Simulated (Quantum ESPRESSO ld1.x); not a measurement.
Results of a calculation; reference values are marked as such.
Am XVII, configuration [Xe] 4f14 5d10 6s1 (the NIST ground configuration).

Code: ld1.x of Quantum ESPRESSO 7.5. Model: Dirac Kohn-Sham, LDA (Slater exchange, Perdew-Zunger correlation), spin-unpolarised, spherical densities, point nucleus.

Energy parts (Ry):
total: -60868.16
kinetic: 76146.52
electron-nucleus: -156851.24
Hartree: 20799.81
exchange-correlation: -963.26

Orbitals (lengths in bohr, moments of r in powers of bohr):
orbital,occ.,eigenvalue (Ry),<1/r>,<r>
1s1/2,2,-9227.70,130.6,0.01300
2s1/2,2,-1762.65,33.22,0.05374
2p1/2,2,-1702.02,33.09,0.04333
2p3/2,4,-1371.69,23.65,0.05399
3s1/2,2,-466.071,12.03,0.1402
3p1/2,2,-438.557,11.92,0.1314
3p3/2,4,-361.785,9.414,0.1505
3d3/2,4,-318.833,9.320,0.1295
3d5/2,6,-303.549,8.833,0.1351
4s1/2,2,-137.106,5.166,0.3035
4p1/2,2,-124.615,5.051,0.3012
4p3/2,4,-104.192,4.188,0.3385
4d3/2,4,-84.4951,4.015,0.3336
4d5/2,6,-80.7753,3.843,0.3445
4f5/2,6,-54.8561,3.595,0.3298
4f7/2,8,-53.8549,3.531,0.3350
5s1/2,2,-47.2596,2.350,0.6183
5p1/2,2,-42.2155,2.244,0.6380
5p3/2,4,-36.9223,1.932,0.7096
5d3/2,4,-29.3931,1.748,0.7660
5d5/2,6,-28.5414,1.689,0.7873
6s1/2,1,-22.0454,1.190,1.165
6p1/2,0,-20.0616,1.128,1.222
6p3/2,0,-18.3886,1.017,1.326
7s1/2,0,-12.9031,0.7248,1.909

The highest occupied level is 6s1/2 at -299.94 eV. The density falls to 0.001 e/bohr^3 at r = 2.09 bohr.

Time and hardware: the run behind this needed 0.78 s of wall time on one thread (processor not recorded).
